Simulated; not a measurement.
Start from `CB(O)[SiH2][AlH2]` and change one atom or group to get `CB(O)[SiH2]O`.

PBE0-D4/def2-TZVP geometries, multiplicity 1. Each molecule was computed in one conformer, which needn't be the lowest.

| property | `CB(O)[SiH2][AlH2]` |
| --- | --- |
| size of the dipole moment (PBE/def2-TZVPP) / D | 0.64 |
| HOMO–LUMO gap (ωB97M-V/def2-TZVPP) / eV | 8.63 |
| LUMO energy (B3LYP/def2-TZVPP) / eV | -2.26 |
| HOMO energy (PBE/def2-TZVPP) / eV | -6.03 |
| HOMO energy (B3LYP/def2-TZVPP) / eV | -6.91 |
| HOMO energy (ωB97M-V/def2-TZVPP) / eV | -9.08 |

(1) Give the same properties after the change, and the shifts. (Estimate.)

Answers

(1) The program gave:
```csv
property,`CB(O)[SiH2]O`,shift
size of the dipole moment (PBE/def2-TZVPP) / D,1.50,0.86
HOMO–LUMO gap (ωB97M-V/def2-TZVPP) / eV,11.18,2.55
LUMO energy (B3LYP/def2-TZVPP) / eV,-0.69,1.57
HOMO energy (PBE/def2-TZVPP) / eV,-6.25,-0.22
HOMO energy (B3LYP/def2-TZVPP) / eV,-7.34,-0.43
HOMO energy (ωB97M-V/def2-TZVPP) / eV,-9.69,-0.61
```

With PBE0 the HOMO falls by 0.42 eV and the LUMO rises by 1.58 eV, so the gap widens by about 2.00 eV. PBE moves the HOMO by -0.22 eV and ωB97M-V by -0.61 eV. The zero-point energy changes by 4.0 kJ/mol with -3 modes. Dipoles are sizes alone; their direction can turn.

Positive LUMOs are unbound, so they and the gaps depend on the basis.

B3LYP here is the variant with VWN-RPA as its local correlation; programs differ in this.

Wall times of runs on species here (12 to 13 atoms): PBE0-D4/def2-TZVPP single point (2 runs), 3 to 3.6 s each; B97M-V/def2-TZVPP single point (2 runs), 10 to 12 s each; wB97M-V/def2-TZVPP single point (2 runs), 12 to 15 s each; PBE0-D4/def2-TZVP relaxation (2 runs), 32 to 94 s each; PBE0-D4/def2-TZVP vibrational analysis (2 runs), 2.8 to 3.4 min each. They ran on 4 threads of Arm Neoverse V1. The hosts were shared, so the times are rough. The program was a development build.
